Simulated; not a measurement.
Reactions of `[F][Ti]([F])([F])[SH]`.

Program: an electronic-structure code. Geometries: PBE0-D4/def2-TZVP. ΔE: electronic, gas phase. CCSD(T)/CBS adds triple-zeta CCSD(T) − MP2 to the extrapolated MP2 energy (def2 sets, frozen cores). This one scheme is used for every species. DFT in def2-TZVPP. For Se, Ti outer-core shells are correlated without core-valence functions, which leaves a few kJ/mol of doubt a bond. Scalar relativity is left out up to krypton. Each species was taken in one conformer, which may not be the lowest. Close contacts that the SMILES don't draw, and that count in the energies: O···B 1.68 Å in `BCO`.

| reaction | CCSD/CBS(def2) (eV) | B2PLYP (eV) | ωB97X-V (eV) | CCSD(T)/CBS(def2) (eV) |
| --- | --- | --- | --- | --- |
| `[F][Ti]([F])([F])[SH]` + `NB(S)S` → `[F][Ti]([F])([SH])[SH]` + `NB(F)S` | 0.00 | -0.06 | 0.10 | -0.04 |
| `[F][Ti]([F])([F])[SH]` + `FC(F)(F)COBCl` → `FC(F)(F)C[O][Ti]([F])([F])[F]` + `SBCl` | 0.03 | 0.09 | 0.03 | 0.05 |
| `[F][Ti]([F])([F])[SH]` + `CCOCN` → `CC[O][Ti]([F])([F])[F]` + `NCS` | -0.59 | -0.53 | -0.52 | -0.56 |
| `[F][Ti]([F])([F])[SH]` + `NC([SiH3])[SeH]` → `[F][Ti]([F])([F])[SeH]` + `NC([SiH3])S` | -0.11 | -0.11 | -0.11 | -0.11 |
| `[F][Ti]([F])([F])[SH]` + `BCO` → `[OH][Ti]([F])([F])[F]` + `BCS` | -0.95 | -0.81 | -0.87 | -0.84 |
| `[F][Ti]([F])([F])[SH]` + NH₃ → `[NH2][Ti]([F])([F])[F]` + H₂S | 0.09 | 0.19 | 0.12 | 0.15 |
| `[F][Ti]([F])([F])[SH]` + `[OH][Al]([OH])[SeH]` → `[OH][Ti]([F])([F])[SH]` + `[OH][Al]([F])[SeH]` | -0.21 | -0.14 | -0.11 | -0.21 |

Largest T1 diagnostic: 0.026, for `[F][Ti]([F])([SH])[SH]`, so its coupled-cluster energy is less sure.

Wall times of runs on species here (3 to 14 atoms): PBE0-D4/def2-TZVPP single point (22 runs), 0.25 to 17 s each on 2 to 4 threads, plus one NVIDIA H100 GPU for 3 of the runs; PBE0-D4/def2-TZVP vibrational analysis (16 runs), 2.9 s to 2.8 min each on 2 to 4 threads, plus one NVIDIA H100 GPU for 2 of the runs. They ran on various AMD EPYC, Arm Neoverse and Intel Xeon processors (where recorded). Some hosts and some GPUs were shared with other jobs. The program was a development build.
